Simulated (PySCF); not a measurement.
Two species compared at the same levels of theory.

First species: C₅H₉NO₃Si.
Geometry (GFN2-xTB, Å), atoms numbered from 1 in this order:
```
atom  x, y, z in Å
C1    -3.259   -0.236    0.425
O2    -2.156   -1.110    0.493
C3    -1.202   -0.901   -0.520
C4    -0.392    0.339   -0.306
N5    -0.874    1.550   -0.401
O6     0.112    2.420   -0.100
C7     1.232    1.740    0.186
C8     0.984    0.400    0.077
O9     1.783   -0.652    0.252
Si10   3.345   -0.756    0.720
H11   -3.900   -0.492    1.267
H12   -2.946    0.810    0.495
H13   -3.809   -0.377   -0.513
H14   -1.692   -0.854   -1.505
H15   -0.531   -1.763   -0.484
H16    2.105    2.301    0.448
H17    4.197   -0.026   -0.221
H18    3.482   -2.199    0.655
H19    3.510   -0.186    2.057
```

Second species: C5H12N2OSi2.
SMILES: `[H]/N=C/C(=C/[SiH2][SiH3])NC(C)=O`

Levels: PBE0/pcSseg-1 for dipole moment, HOMO energy, LUMO energy and HOMO–LUMO gap; GFN2-xTB for rotational constant A and rotational constant C. Geometries: GFN2-xTB. All species are isolated and taken at one optimised geometry, non-relativistic unless stated. Electronic properties by PySCF.

The conformers computed, where there is a choice (atom-mapped SMILES and torsion angles):
- `[CH3:1][O:2][CH2:3][c:4]1[n:5][o:6][cH:7][c:8]1[O:9][SiH3:10]`: C1–O2–C3–C4 74°, O2–C3–C4–N5 -69°, C7–C8–O9–Si10 3°
- `[H]/[N:7]=[CH:6]/[C:5]([NH:4][C:2]([CH3:1])=[O:3])=[CH:8]/[SiH2:9][SiH3:10]`: C1–C2–N4–C5 175°, C2–N4–C5–C6 29°, N4–C5–C6–N7 -164°, C5–C8–Si9–Si10 63°

Values for the first species:

```
Dipole moment         : 2.92 D
HOMO energy           : -7.16 eV
LUMO energy           : -0.53 eV
HOMO–LUMO gap         : 6.63 eV
Rotational constant A : 1.950 GHz
Rotational constant C : 0.536 GHz
```

Task: Estimate the same properties for the second species, and the change in each.

Result: 
```csv
property,first,second,second less first
dipole moment,2.92 D,2.91 D,-0.01 D
HOMO energy,-7.16 eV,-6.83 eV,+0.33 eV
LUMO energy,-0.53 eV,-1.66 eV,-1.13 eV
HOMO–LUMO gap,6.63 eV,5.17 eV,-1.46 eV
rotational constant A,1.950 GHz,1.065 GHz,-0.885 GHz
rotational constant C,0.536 GHz,0.463 GHz,-0.073 GHz
```

On the first: The dipole matches unit charges of opposite sign 0.61 Å apart (1 e·Å = 4.8032 D).

On the second: The dipole equals about 9.7 × 10⁻³⁰ C·m (1 D = 3.33564 × 10⁻³⁰ C·m). GFN2-xTB frequencies show an imaginary mode (34i cm⁻¹), so this geometry is no minimum at that level.

Timing: of two timed runs behind this (PBE0/pcSseg-1 NMR shielding; inputs of 19 to 22 atoms), the shorter took 1.7 min of wall time and the longer 1.9 min, on one thread of Arm Neoverse N1. The hosts were shared, so the times are rough.
